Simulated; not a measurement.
Species: U XXIX. Configuration: [Kr] 4d10 4f14 5s2 5p2 (the NIST ground configuration).

All-electron calculation, non-relativistic Kohn-Sham, LDA (Slater exchange, Perdew-Wang correlation), spin-unpolarised, spherical densities, point nucleus; relativity is left out, which matters for an element this heavy. Program: a radial shooting solver on a logarithmic mesh with Libxc functionals.

Energy parts (eV):
part                       energy
total                  -689264.94
kinetic                 689106.02
electron-nucleus      -1586189.56
Hartree                 218575.91
exchange-correlation    -10757.32

Orbitals (lengths in bohr, moments of r in powers of bohr; <r^-3> diverges for s and p1/2; r(max) is where P^2 peaks):
orbital,occ.,eigenvalue (eV),r(max),<1/r>,<r^-3>,<r^2>
1s,2,-101156.7,0.01092,91.40,-,0.0003612
2s,2,-18163.84,0.05907,21.68,-,0.005543
2p,6,-17603.78,0.04570,21.73,28140,0.004068
3s,2,-5119.775,0.1596,8.543,-,0.03334
3p,6,-4845.247,0.1495,8.511,6384,0.03039
3d,10,-4331.738,0.1164,8.464,1163,0.02297
4s,2,-1813.191,0.3467,3.901,-,0.1476
4p,6,-1686.076,0.3431,3.831,1683,0.1475
4d,10,-1449.029,0.3298,3.691,283.1,0.1450
4f,14,-1121.087,0.2780,3.474,73.85,0.1326
5s,2,-877.7753,0.6794,2.012,-,0.5220
5p,2,-822.8775,0.6919,1.955,535.0,0.5453

The highest occupied level is 5p at -822.88 eV. Summed over all electrons, <r^2> = 7.136 bohr^2, which gives a Langevin (diamagnetic) susceptibility term of -5.65 x 10^-6 cm^3/mol.

Cost: the run behind this took 0.12 s on one thread (processor not recorded).
